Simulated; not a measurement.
Bh2.25+, 104.75 electrons, occupied as [Rn] 5f14 6d(up 3.75, down 1) (fractional occupations, a model configuration).

Method: scalar-relativistic Kohn-Sham, LDA (Slater exchange, Perdew-Wang correlation), spin-polarised, spherical densities, point nucleus; computed with a radial shooting solver on a logarithmic mesh with Libxc functionals.

Energy parts (hartree):
part                        energy
total                  -41547.9177
kinetic                 53601.8582
electron-nucleus      -109473.6217
Hartree                 14930.0942
exchange-correlation     -606.2484

Orbitals (lengths in bohr, moments of r in powers of bohr):
1s up: occ. 1; eigenvalue (hartree) -6272.716; <1/r> 169.6; <r> 0.01063
1s down: occ. 1; eigenvalue (hartree) -6272.716; <1/r> 169.6; <r> 0.01063
2s up: occ. 1; eigenvalue (hartree) -1249.509; <1/r> 39.92; <r> 0.04465
2s down: occ. 1; eigenvalue (hartree) -1249.507; <1/r> 39.92; <r> 0.04465
2p up: occ. 3; eigenvalue (hartree) -963.5885; <1/r> 29.46; <r> 0.04413
2p down: occ. 3; eigenvalue (hartree) -963.5862; <1/r> 29.46; <r> 0.04413
3s up: occ. 1; eigenvalue (hartree) -330.7096; <1/r> 14.34; <r> 0.1162
3s down: occ. 1; eigenvalue (hartree) -330.7085; <1/r> 14.34; <r> 0.1162
3p up: occ. 3; eigenvalue (hartree) -254.0157; <1/r> 11.50; <r> 0.1247
3p down: occ. 3; eigenvalue (hartree) -254.0145; <1/r> 11.50; <r> 0.1247
3d up: occ. 5; eigenvalue (hartree) -203.8517; <1/r> 10.43; <r> 0.1146
3d down: occ. 5; eigenvalue (hartree) -203.8499; <1/r> 10.43; <r> 0.1146
4s up: occ. 1; eigenvalue (hartree) -92.26837; <1/r> 6.271; <r> 0.2484
4s down: occ. 1; eigenvalue (hartree) -92.26627; <1/r> 6.271; <r> 0.2484
4p up: occ. 3; eigenvalue (hartree) -67.45501; <1/r> 5.188; <r> 0.2760
4p down: occ. 3; eigenvalue (hartree) -67.45296; <1/r> 5.188; <r> 0.2759
4d up: occ. 5; eigenvalue (hartree) -48.35568; <1/r> 4.659; <r> 0.2848
4d down: occ. 5; eigenvalue (hartree) -48.35333; <1/r> 4.659; <r> 0.2848
4f up: occ. 7; eigenvalue (hartree) -29.92845; <1/r> 4.312; <r> 0.2721
4f down: occ. 7; eigenvalue (hartree) -29.92625; <1/r> 4.312; <r> 0.2721
5s up: occ. 1; eigenvalue (hartree) -23.21444; <1/r> 2.948; <r> 0.4949
5s down: occ. 1; eigenvalue (hartree) -23.20987; <1/r> 2.948; <r> 0.4949
5p up: occ. 3; eigenvalue (hartree) -15.06762; <1/r> 2.436; <r> 0.5695
5p down: occ. 3; eigenvalue (hartree) -15.06332; <1/r> 2.436; <r> 0.5695
5d up: occ. 5; eigenvalue (hartree) -8.27736; <1/r> 2.065; <r> 0.6492
5d down: occ. 5; eigenvalue (hartree) -8.27247; <1/r> 2.065; <r> 0.6490
5f up: occ. 7; eigenvalue (hartree) -2.06484; <1/r> 1.573; <r> 0.8320
5f down: occ. 7; eigenvalue (hartree) -2.05269; <1/r> 1.578; <r> 0.8283
6s up: occ. 1; eigenvalue (hartree) -4.36325; <1/r> 1.287; <r> 1.050
6s down: occ. 1; eigenvalue (hartree) -4.33994; <1/r> 1.291; <r> 1.046
6p up: occ. 3; eigenvalue (hartree) -2.35947; <1/r> 0.9801; <r> 1.329
6p down: occ. 3; eigenvalue (hartree) -2.31711; <1/r> 0.9865; <r> 1.322
6d up: occ. 3.75; eigenvalue (hartree) -0.87817; <1/r> 0.6443; <r> 1.969
6d down: occ. 1; eigenvalue (hartree) -0.82102; <1/r> 0.6431; <r> 1.982

The highest occupied level is 6d down at -22.341 eV. Spin moment in Bohr magnetons: 2.75. The density falls to 0.001 e/bohr^3 at r = 3.84 bohr. Summed over all electrons, <r^2> = 57.45 bohr^2, which gives a Langevin (diamagnetic) susceptibility term of -45.5 x 10^-6 cm^3/mol.

Time and hardware: the run behind this needed 0.45 s of wall time on one thread (processor not recorded).
